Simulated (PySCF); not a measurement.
**How exact exchange moves a shielding**

Molecule: SMILES N#C/C([SiH3])=C/[SiH3], C₃H₇NSi₂.

Geometry:
```csv
atom,x (Å),y (Å),z (Å)
N1,-2.373,2.381,0.062
C2,-1.564,1.548,0.070
C3,-0.606,0.485,0.081
Si4,-1.324,-1.279,0.123
C5,0.716,0.774,0.061
Si6,2.124,-0.475,0.051
H7,-0.521,-2.099,1.077
H8,-1.253,-1.885,-1.238
H9,-2.740,-1.198,0.576
H10,0.997,1.837,0.046
H11,2.545,-0.784,1.451
H12,1.686,-1.733,-0.622
H13,3.275,0.121,-0.687
```

GIAO shieldings (ppm, equivalent atoms averaged) in PySCF on the PBE0-D3(BJ)/def2-SVP geometry, basis pcSseg-1, gas phase, non-relativistic:

```tsv
functional	exact exchange (%)	σ(C2)	σ(Si4)	σ(Si6)
BLYP	0	52.7	397.0	406.1
BP86	0	56.3	405.1	413.9
PBE	0	56.3	406.7	415.6
B3LYP	20	55.7	408.1	416.9
PBE0	25	60.1	420.2	428.7
mPW1PW91	25	59.5	418.1	426.4
HF	100	68.6	455.3	462.5
```

Task: Fit each shielding as a line in the percentage of exact exchange.

Result: σ(C2) = 55.1 + 0.14 x (rms 1.5 ppm); σ(Si4) = 403.0 + 0.53 x (rms 3.9 ppm); σ(Si6) = 411.9 + 0.51 x (rms 3.7 ppm). The functionals also differ in their semilocal parts, which the line can't hold; Hartree–Fock has no correlation at all.

Task: What does the line predict for BHandHLYP (50 %), and what does the run give?

Result: σ(C2): 62.1 predicted, 60.0 computed; σ(Si4): 429.5 predicted, 424.9 computed; σ(Si6): 437.4 predicted, 433.3 computed ppm.

Timing: 8 timed runs behind this (inputs of 13 atoms) took 7.1 to 19 s of wall time each (median 14 s), on one thread of Arm Neoverse V2. Of these: HF/pcSseg-1 NMR shielding, 7.1 s; BHandHLYP/pcSseg-1 NMR shielding, 13 s; PBE0/pcSseg-1 NMR shielding, 14 s; mPW1PW91/pcSseg-1 NMR shielding, 14 s; PBE/pcSseg-1 NMR shielding, 19 s; BLYP/pcSseg-1 NMR shielding, 19 s. This isn't a like-for-like benchmark. The hosts were shared, so the times are rough.
